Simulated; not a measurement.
Relaxation of Be(SMe)2 (C₂H₆BeS₂) with RKS PBE-D4/def2-SVP.

```sh
$ dft run in.yaml --threads 2 --pin off --events-out ev --progress --plain --max-ram 4352MiB
```

```yaml
crystal:
  periodic: [false, false, false]
  atoms:
    - {symbol: Be, position_ang: [0.037620, -0.011560, -0.027960]}
    - {symbol: S, position_ang: [0.098390, -0.143580, 1.875080]}
    - {symbol: C, position_ang: [0.755870, -1.772360, 2.400040]}
    - {symbol: H, position_ang: [0.126210, -2.565360, 2.014050]}
    - {symbol: H, position_ang: [0.728390, -1.763690, 3.484690]}
    - {symbol: H, position_ang: [1.775980, -1.882470, 2.050950]}
    - {symbol: S, position_ang: [-0.020820, 0.163050, -1.929020]}
    - {symbol: C, position_ang: [-0.772350, 1.772070, -2.388530]}
    - {symbol: H, position_ang: [-1.788980, 1.822040, -2.016500]}
    - {symbol: H, position_ang: [-0.766730, 1.799400, -3.473520]}
    - {symbol: H, position_ang: [-0.173580, 2.582470, -1.989290]}
basis:
  gaussian: {orbitals: def2-SVP}
hamiltonian: {xc: pbe, dispersion: d4}
scf: {omitted_lower_state_checks: [starts]}
output: {orbitals: {seedname: orbitals}}
relax: {f_tol: 0.02, max_steps: 100}
```

It took 29 s on 2 threads of Arm Neoverse V2 on a shared host.

Positions (Å) and forces (eV/Å) at steps 1, 2, 3, 4, 5, 6, 7, 10, 13, 16 of 16:

```xyz
11
step=1 energy=-24223.7128 eV
Be    0.038   -0.012   -0.028   -0.010    0.000   -0.009
S     0.098   -0.144    1.875   -0.184    0.477    0.163
C     0.756   -1.772    2.400   -0.244    0.602   -0.497
H     0.126   -2.565    2.014   -0.360   -0.652   -0.177
H     0.728   -1.764    3.485    0.009   -0.064    0.681
H     1.776   -1.882    2.051    0.716   -0.206   -0.154
S    -0.021    0.163   -1.929    0.223   -0.448   -0.157
C    -0.772    1.772   -2.389    0.278   -0.611    0.455
H    -1.789    1.822   -2.017   -0.726    0.162    0.174
H    -0.767    1.799   -3.474   -0.029    0.083   -0.669
H    -0.174    2.582   -1.989    0.328    0.658    0.188
11
step=2 energy=-24223.8093 eV
Be    0.047   -0.003   -0.024   -0.003    0.004   -0.011
S     0.079   -0.067    1.887   -0.070    0.199    0.083
C     0.734   -1.727    2.344   -0.081    0.201   -0.140
H     0.095   -2.531    1.952   -0.109   -0.190   -0.055
H     0.719   -1.755    3.444    0.018   -0.062    0.177
H     1.768   -1.855    1.992    0.204   -0.062   -0.049
S     0.021    0.101   -1.933    0.102   -0.190   -0.068
C    -0.754    1.724   -2.334    0.090   -0.199    0.132
H    -1.786    1.776   -1.959   -0.213    0.046    0.054
H    -0.765    1.780   -3.433   -0.030    0.063   -0.179
H    -0.159    2.558   -1.936    0.092    0.190    0.056
11
step=3 energy=-24223.8344 eV
Be    0.078    0.019   -0.015    0.008    0.008   -0.012
S     0.072    0.034    1.902    0.018   -0.012   -0.019
C     0.700   -1.666    2.276    0.009   -0.074    0.050
H     0.038   -2.452    1.862    0.017    0.041    0.021
H     0.711   -1.764    3.381   -0.016    0.028   -0.103
H     1.733   -1.813    1.905   -0.035    0.021    0.008
S     0.091    0.033   -1.933    0.011    0.006    0.041
C    -0.732    1.655   -2.270   -0.049    0.061   -0.040
H    -1.766    1.683   -1.875    0.038   -0.012   -0.016
H    -0.775    1.765   -3.373    0.007   -0.030    0.079
H    -0.150    2.504   -1.860   -0.008   -0.036   -0.008
11
step=4 energy=-24223.8371 eV
Be    0.117    0.041   -0.010    0.004    0.004   -0.004
S     0.106    0.057    1.905    0.020   -0.002   -0.030
C     0.689   -1.663    2.263   -0.007   -0.027    0.014
H     0.008   -2.428    1.843    0.014    0.026    0.004
H     0.693   -1.764    3.365    0.001   -0.006   -0.014
H     1.720   -1.829    1.893   -0.028    0.005    0.006
S     0.130    0.042   -1.926    0.013    0.012    0.037
C    -0.736    1.644   -2.259   -0.025    0.019   -0.016
H    -1.769    1.647   -1.859    0.027   -0.007   -0.003
H    -0.786    1.745   -3.360   -0.003    0.002    0.016
H    -0.171    2.507   -1.854   -0.015   -0.025   -0.008
11
step=5 energy=-24223.8462 eV
Be    0.290    0.130    0.004    0.004   -0.003    0.015
S     0.272    0.141    1.914    0.093   -0.257    0.042
C     0.647   -1.662    2.234   -0.096    0.090   -0.224
H    -0.117   -2.335    1.785    0.167    0.153    0.045
H     0.618   -1.785    3.328   -0.002   -0.020    0.150
H     1.664   -1.930    1.877   -0.159    0.022    0.020
S     0.304    0.111   -1.905   -0.136    0.259   -0.068
C    -0.763    1.610   -2.236    0.026   -0.111    0.179
H    -1.784    1.497   -1.810    0.203    0.017   -0.030
H    -0.850    1.684   -3.333    0.001    0.004   -0.092
H    -0.281    2.537   -1.858   -0.103   -0.153   -0.039
11
step=6 energy=-24223.8525 eV
Be    0.462    0.211    0.011    0.004   -0.003    0.014
S     0.457    0.194    1.920    0.097   -0.536    0.073
C     0.606   -1.663    2.216   -0.132    0.160   -0.343
H    -0.231   -2.232    1.736    0.366    0.253    0.136
H     0.540   -1.800    3.309   -0.011    0.008    0.099
H     1.597   -2.043    1.871   -0.320    0.107    0.050
S     0.470    0.214   -1.898   -0.336    0.448   -0.106
C    -0.791    1.580   -2.220    0.056   -0.178    0.296
H    -1.786    1.346   -1.764    0.406    0.094   -0.107
H    -0.914    1.627   -3.317    0.019   -0.017   -0.044
H    -0.409    2.566   -1.863   -0.150   -0.336   -0.070
11
step=7 energy=-24223.8969 eV
Be    0.571    0.256    0.009    0.004   -0.002    0.005
S     0.598    0.191    1.918    0.045   -0.348    0.014
C     0.576   -1.660    2.207   -0.051    0.230   -0.195
H    -0.294   -2.146    1.712    0.167    0.089    0.064
H     0.487   -1.796    3.299   -0.009   -0.015    0.054
H     1.527   -2.117    1.864   -0.153    0.040    0.034
S     0.567    0.321   -1.900   -0.235    0.281   -0.027
C    -0.809    1.556   -2.210    0.140   -0.189    0.176
H    -1.764    1.239   -1.737    0.178    0.063   -0.057
H    -0.947    1.589   -3.306   -0.011    0.002   -0.029
H    -0.512    2.566   -1.855   -0.076   -0.154   -0.039
11
step=10 energy=-24223.9450 eV rejected
Be    0.908    0.403    0.009    0.018    0.007   -0.002
S     1.087    0.132    1.885   -0.105   -0.204    0.075
C     0.474   -1.611    2.120    0.022   -0.047   -0.126
H    -0.447   -1.817    1.531    0.217    0.049    0.101
H     0.235   -1.729    3.197    0.021    0.060   -0.065
H     1.270   -2.342    1.854   -0.175    0.166    0.012
S     0.858    0.729   -1.867   -0.225    0.061   -0.075
C    -0.840    1.448   -2.124   -0.025    0.044    0.123
H    -1.621    0.902   -1.548    0.190    0.135   -0.103
H    -1.073    1.356   -3.204    0.059   -0.025    0.073
H    -0.850    2.529   -1.853    0.003   -0.245   -0.012
11
step=13 energy=-24223.9561 eV
Be    0.948    0.420    0.008   -0.003   -0.004    0.000
S     1.056    0.172    1.894   -0.035   -0.088    0.006
C     0.454   -1.572    2.087    0.009   -0.010   -0.064
H    -0.499   -1.746    1.546    0.085    0.022    0.039
H     0.279   -1.731    3.168    0.000    0.017   -0.007
H     1.220   -2.295    1.742   -0.061    0.068    0.012
S     0.867    0.679   -1.878   -0.082    0.031   -0.002
C    -0.826    1.407   -2.090   -0.006    0.013    0.060
H    -1.603    0.815   -1.564    0.076    0.050   -0.039
H    -1.046    1.392   -3.174    0.009   -0.010    0.007
H    -0.851    2.459   -1.739    0.008   -0.091   -0.013
11
step=16 energy=-24223.9574 eV
Be    0.949    0.420    0.009   -0.002   -0.001    0.000
S     1.047    0.177    1.895    0.001    0.000    0.002
C     0.451   -1.565    2.081    0.001    0.003    0.000
H    -0.503   -1.735    1.548   -0.001    0.001    0.000
H     0.286   -1.731    3.162   -0.001    0.000    0.000
H     1.214   -2.283    1.724    0.000   -0.001   -0.001
S     0.864    0.669   -1.878    0.001    0.001   -0.002
C    -0.823    1.401   -2.084    0.003   -0.001    0.000
H    -1.599    0.806   -1.567    0.000   -0.001    0.000
H    -1.040    1.397   -3.169   -0.001    0.000    0.000
H    -0.847    2.445   -1.721   -0.001    0.001    0.001
```
